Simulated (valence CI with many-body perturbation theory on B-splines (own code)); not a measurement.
Results of a calculation; reference values are marked as such.
# Th50+: input, log and results

Method: configuration interaction combined with many-body perturbation theory (CI+MBPT): four valence electrons over a frozen Dirac-Fock core [Kr], radial functions for each j: 6 s, 6 p, 5 d, 5 f, 1 g, with the one-electron correlation potential Σ1 (screened to all orders), the two-electron term Σ2, the three-electron term Σ3, Breit, model QED; selected single and double excitations, second order for the rest, scaled by the run's own slope (own B-spline code, finite nucleus).

Command, and the settings that its task file holds:

```sh
python run_cv.py task.json out
```

```
atom Th  Z=90  mass_number=232  rms_radius_fm=5.7848
core [Kr]
valence 4d4
avg = 1
basis = S
breit = 1
cap = 20000
capref = 1200
cscale = 1
de = 0.0
dress = 0
eps = 2e-08
extrap = 1
h = 0.27
hh = 1
l2 = 3
lcore = 6
maxit = 60
n2 = 5
natural = 1
nlev = 30
nno = [3, 3, 3, 3, 1]
nroot = 26
nsp = [3, 3, 2, 2, 0]
pt2 = 1
qed = 1
rpa = 1
s1 = 1
s2 = 1
s3 = 1
screen = 1
tol = 2e-05
whole = 1
```

It took 31 s on 1 thread of Arm Neoverse V2, with other jobs on the host.

Log. The first blocks belong to the next ion, which gives the ionisation energy. Fields: 2J, parity (1 odd), roots, reference size, generating configurations, candidates as configurations/state functions, variational space P, stored matrix elements, Davidson steps; e2 is the range of second-order energies in hartree. The first line gives the box (bohr), its intervals, the orbitals and the steps of their self-consistent field. Window is the range of levels sought, series limit the energy at which the first omitted orbital would enter, core excitation an estimate of the first excitation out of the core, left out the lowest levels not solved, and shifts from estimates the range by which levels moved from their first estimate, all in cm⁻¹.

```
rmax 2.9 intervals 56 orbitals 40 references ['4d4', '4d3 4f', '4d2 4f2', '4d3 5s', '4d 4f3'] scf 4 t 0.8
2J=3 par=0 roots 2 ref 38 generators 4 cand 1144/2800 P 527/1258 nnz 0 it 0
2J=3 par=0 roots 2 ref 38 generators 8 cand 1275/3050 P 681/1699 nnz 0 it 4
   second order: generators 10 cand 1439/3376 e2 -0.00001 -0.00000
reference levels 697, estimated 34, window 1376404 1/cm; series limit 11354727, core excitation 1780704
2J=0 par=0 roots 5 ref 26 generators 9 cand 2680/6199 P 1125/2177 nnz 0 it 4
2J=0 par=0 roots 5 ref 26 generators 11 cand 2467/5709 P 1449/3115 nnz 1.2e+06 it 4
   second order: generators 16 cand 3667/8158 e2 -0.00001 -0.00000
2J=2 par=0 roots 4 ref 44 generators 7 cand 3177/18965 P 827/3998 nnz 3.7e+06 it 5
2J=2 par=0 roots 4 ref 44 generators 10 cand 2848/17500 P 1143/5864 nnz 6.2e+06 it 5
   second order: generators 11 cand 3170/19241 e2 -0.00002 -0.00001
2J=8 par=0 roots 7 ref 85 generators 8 cand 3354/32380 P 548/4000 nnz 3.8e+06 it 4
2J=8 par=0 roots 7 ref 85 generators 12 cand 3134/30963 P 1188/8549 nnz 1.4e+07 it 5
   second order: generators 15 cand 3186/34945 e2 -0.00003 -0.00001
2J=4 par=0 roots 8 ref 78 generators 10 cand 3386/29044 P 580/4000 nnz 3.6e+06 it 5
2J=4 par=0 roots 8 ref 78 generators 12 cand 3153/27621 P 1299/9217 nnz 1.4e+07 it 7
   second order: generators 16 cand 3114/28216 e2 -0.00003 -0.00001
2J=6 par=0 roots 6 ref 77 generators 7 cand 3374/33123 P 496/3985 nnz 3.9e+06 it 4
2J=6 par=0 roots 6 ref 77 generators 10 cand 3181/31714 P 1130/8870 nnz 1.5e+07 it 5
   second order: generators 12 cand 3239/34386 e2 -0.00003 -0.00001
2J=10 par=0 roots 2 ref 63 generators 2 cand 715/3268 P 621/3996 nnz 4.2e+06 it 4
2J=10 par=0 roots 2 ref 63 generators 7 cand 2936/25710 P 875/5500 nnz 7e+06 it 5
   second order: generators 8 cand 2682/24206 e2 -0.00003 -0.00002
2J=12 par=0 roots 2 ref 54 generators 2 cand 404/1453 P 754/3365 nnz 2.9e+06 it 3
2J=12 par=0 roots 2 ref 54 generators 7 cand 2595/19358 P 891/4157 nnz 3.9e+06 it 5
   second order: generators 9 cand 3150/26180 e2 -0.00002 -0.00002
left out: unestimated 2503623, estimated none, shifts from estimates -75 to 0
operators 2.3
```

The Davidson iterations converged.

The last digits are not significant, and no measured levels were compared; by estimate large intervals hold to a few tenths of a per cent, small ones and those within an open d or f shell to about a per cent. The list stops below the first excitations out of the core. Only levels of the ground parity were solved; by the run's estimate the other parity begins above the list, which can be wrong where configurations are misplaced.

```
Valence energy                            : -437.5103 hartree
Ionisation energy                         : 2865.6 eV (NIST: 2864 ± 4 eV (theoretical))
Reference configurations for the orbitals : 4d4, 4d3 4f, 4d2 4f2, 4d3 5s, 4d 4f3
Radial orbitals                           : 40
Box radius                                : 2.928 bohr
Largest variational space                 : 9217
Lowest levels                             : (4d3/2^4) J=0 0, (4d3/2^3 4d5/2) J=1 379070, (4d3/2^3 4d5/2) J=4 432430, (4d3/2^3 4d5/2) J=2 444760, (4d3/2^3 4d5/2) J=3 457310, (4d3/2^2 4d5/2^2) J=2 [a] 794460, (4d3/2^2 4d5/2^2) J=0 [a] 795320, (4d3/2^2 4d5/2^2) J=4 [a] 810440, (4d3/2^2 4d5/2^2) J=3 [a] 815730, (4d3/2^2 4d5/2^2) J=5 834220, (4d3/2^2 4d5/2^2) J=6 849570, (4d3/2^2 4d5/2^2) J=1 853250, (4d3/2^2 4d5/2^2) J=3 [b] 864890, (4d3/2^2 4d5/2^2) J=4 [b] 871050 cm⁻¹
```

Levels are named by their leading jj configuration (3d3/2^4 stands for four electrons in 3d with j = 3/2), which in mixed levels can hold well under half, so a name can repeat and another be missing. Letters in brackets count levels of one name in rising energy.
